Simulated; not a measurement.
Results of a calculation; reference values are marked as such.
Ds I, configuration [Rn] 5f14 6d7 7s1 7p2 (a chosen configuration; the ground configuration is not known). Code: a radial shooting solver on a logarithmic mesh with Libxc functionals. Model: Dirac Kohn-Sham, LDA (Slater exchange, Perdew-Wang correlation), spin-unpolarised, spherical densities, point nucleus; open shells fill j = l - 1/2 first.

Spin-orbit splittings of the eigenvalues, e(l+1/2) - e(l-1/2), with zeta = 2 splitting/(2l+1) and mean radii in bohr:

shell,occ.,splitting (eV),zeta (eV),<r> j=l-1/2,<r> j=l+1/2
2p,6,9822,6548,0.03249,0.04557
3p,6,2366,1577,0.1020,0.1253
3d,10,411.5,164.6,0.1069,0.1133
4p,6,669.2,446.1,0.2322,0.2753
4d,10,109.5,43.81,0.2668,0.2783
4f,14,31.97,9.135,0.2578,0.2632
5p,6,189.4,126.3,0.4783,0.5642
5d,10,26.90,10.76,0.5997,0.6261
5f,14,5.368,1.534,0.7448,0.7634
6p,6,37.23,24.82,1.048,1.289
6d,7,2.706,1.083,1.750,1.897
7p,2,2.516,1.678,3.228,4.507

Cost: the calculation behind this needed 0.33 s (wall time) on one thread (processor not recorded).
